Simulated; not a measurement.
One change: `C[Se][InH][F]` becomes `C[Se][GaH][F]`.

PBE0-D4/def2-TZVP geometries, multiplicity 1. Each molecule was computed in one conformer, which needn't be the lowest.

Elements past krypton have def2 core potentials. Scalar relativity is left out up to krypton. Spin–orbit coupling is left out; it splits and shifts lone-pair levels of the heavy atoms by tenths of an eV.

```
                                      property  `C[Se][InH][F]`
             LUMO energy (PBE/def2-TZVPP) / eV            -2.12
            HOMO energy (PBE0/def2-TZVPP) / eV            -6.97
         HOMO energy (ωB97M-V/def2-TZVPP) / eV            -9.08
           HOMO energy (B3LYP/def2-TZVPP) / eV            -6.76
zero-point energy (PBE0-D4/def2-TZVP) / kJ/mol            120.8
           HOMO–LUMO gap (PBE/def2-TZVPP) / eV             3.76
```

(1) Give the same properties after the change, and the shifts. (Estimate.)

Results:

(1) The program gave:
```tsv
property	`C[Se][GaH][F]`	shift
LUMO energy (PBE/def2-TZVPP) / eV	-1.88	0.24
HOMO energy (PBE0/def2-TZVPP) / eV	-7.11	-0.14
HOMO energy (ωB97M-V/def2-TZVPP) / eV	-9.22	-0.14
HOMO energy (B3LYP/def2-TZVPP) / eV	-6.89	-0.13
zero-point energy (PBE0-D4/def2-TZVP) / kJ/mol	124.0	3.2
HOMO–LUMO gap (PBE/def2-TZVPP) / eV	4.13	0.37
```

With PBE0 the HOMO falls by 0.14 eV and the LUMO rises by 0.30 eV, so the gap widens by about 0.44 eV. PBE moves the HOMO by -0.13 eV and ωB97M-V by -0.14 eV.

Positive LUMOs are unbound, so they and the gaps depend on the basis.

B3LYP here is the variant with VWN-RPA as its local correlation; programs differ in this.

Wall-clock times of runs on species here (8 atoms): PBE0-D4/def2-TZVPP single point (2 runs), 3 to 3.6 s each; B97M-V/def2-TZVPP single point (2 runs), 9.5 to 10 s each; wB97M-V/def2-TZVPP single point (2 runs), 13 to 14 s each; PBE0-D4/def2-TZVP relaxation (2 runs), 2 to 2.2 min each; PBE0-D4/def2-TZVP vibrational analysis (2 runs), 2.2 min each. They ran on 4 threads of Arm Neoverse V1 (where recorded). Some hosts were shared with other jobs. The program was a development build.
